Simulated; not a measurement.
Excited configurations of the mendelevium ion Md2+: one electron is placed in a higher orbital outside [Rn] 5f12. The ground configuration is [Rn] 5f13. All-electron calculation, Dirac Kohn-Sham, PBE, spin-unpolarised, spherical densities, finite nucleus; open shells fill j = l - 1/2 first; Fermi nuclear charge, rms radius 5.89 fm (estimated from 0.836 A^(1/3) + 0.57 fm). Program: a radial shooting solver on a logarithmic mesh with Libxc functionals. Excitation = E - E(ground); binding = E(ion) - E, where the ion is the core of charge +3; n* = 3/sqrt(2 binding) in atomic units, and the quantum defect is n - n*.

outer orbital  excitation (eV)  binding (eV)     n*  quantum defect  eigenvalue (eV)
6d3/2                    7.054        19.533  2.504           3.496          -15.001
6f5/2                   18.717         7.870  3.945           2.055           -6.238
7s1/2                    5.312        21.275  2.399           4.601          -17.757
7p1/2                   10.104        16.483  2.726           4.274          -13.570
7d3/2                   17.161         9.426  3.604           3.396           -7.848
7f5/2                   21.333         5.254  4.828           2.172           -4.351

The Delta-SCF ionisation energy is 26.587 eV (NIST Atomic Spectra Database: 24.3 eV, semi-empirical). Self-interaction in the functional shifts the binding energies and quantum defects, so they are the method's values and not measured ones. Spin polarisation and multiplet splitting are left out, so open shells lie too high by an amount that depends on their filling.

Beside tabulated values, note that spin-unpolarised runs miss the spin-polarisation part of the exchange energy of open shells.

Run times: 8 timed runs behind this took 0.19 to 0.21 s of wall time each (median 0.2 s), on one thread (processor not recorded).
